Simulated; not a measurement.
Basis sets compared for Nb(OEt)5 (C10H25NbO5). Total charge 0; singlet. Geometry PBE-D4/def2-SVP. The program on 2 threads of AMD EPYC 7R13 on a shared host and a share (18 GiB) of an NVIDIA H100 80GB HBM3; times are rough, and most runs start from earlier orbitals.

Cartesian coordinates in Å:
```
Nb -0.0152 -0.0096 0.4070
O -0.4316 1.4817 1.5293
C -0.5310 2.8072 1.9607
C 0.5132 3.7052 1.3027
H -1.5594 3.1929 1.7579
H -0.4045 2.8250 3.0688
H 0.4366 4.7427 1.6874
H 1.5345 3.3269 1.5060
H 0.3736 3.7328 0.2021
O 0.3690 -1.3544 -0.9351
C 0.1040 -1.6728 -2.2741
C -0.6492 -2.9929 -2.4005
H -0.4975 -0.8430 -2.7175
H 1.0652 -1.7280 -2.8387
H -0.8472 -3.2304 -3.4660
H -0.0653 -3.8279 -1.9627
H -1.6224 -2.9376 -1.8716
O -1.1083 0.7480 -1.0096
C -2.0673 1.7815 -1.0699
C -3.3457 1.4326 -0.3158
H -1.6382 2.7321 -0.6735
H -2.2988 1.9655 -2.1445
H -4.0974 2.2425 -0.4171
H -3.7893 0.4966 -0.7122
H -3.1363 1.2851 0.7634
O -0.7646 -1.3132 1.5837
C -0.7151 -2.7222 1.6905
C 0.4568 -3.1785 2.5503
H -1.6773 -3.0646 2.1349
H -0.6387 -3.1648 0.6698
H 0.4617 -4.2834 2.6493
H 1.4208 -2.8682 2.0969
H 0.3960 -2.7381 3.5659
O 1.8717 0.3306 0.5308
C 2.9924 -0.0626 -0.2342
C 3.2513 0.9028 -1.3847
H 3.8743 -0.0986 0.4456
H 2.8288 -1.0934 -0.6281
H 4.1534 0.6014 -1.9559
H 2.3894 0.9172 -2.0836
H 3.4074 1.9341 -1.0079
```

In the def2 sets Nb takes a core potential; there is no spin–orbit coupling. Single mean-field runs in def2-TZVP are fitted with def2-universal-jkfit.

Binding counts from free atoms (Nb sextet, O triplet, C triplet, H doublet) in the same basis, without a counterpoise term.

```csv
level,functions,energy (Eh),HOMO (eV),LUMO (eV),binding per atom (eV),wall time
PBE-D4/def2-SVP,366,-827.9862,-5.88,-1.69,4.39,8.5 s
PBE0-D4/def2-SVP,366,-828.0006,-7.43,-1.00,4.29,11 s
```

Question: Estimate the rows for PBE-D4/def2-TZVP, PBE0-D4/def2-TZVP.

Answer: 
```json
{"level": "PBE-D4/def2-TZVP", "functions": "655", "energy (Eh)": "-828.8610", "HOMO (eV)": "-5.99", "LUMO (eV)": "-1.83", "binding per atom (eV)": "4.33", "wall time": "17 s"}
{"level": "PBE0-D4/def2-TZVP", "functions": "655", "energy (Eh)": "-828.8641", "HOMO (eV)": "-7.48", "LUMO (eV)": "-1.08", "binding per atom (eV)": "4.23", "wall time": "15 s"}
```
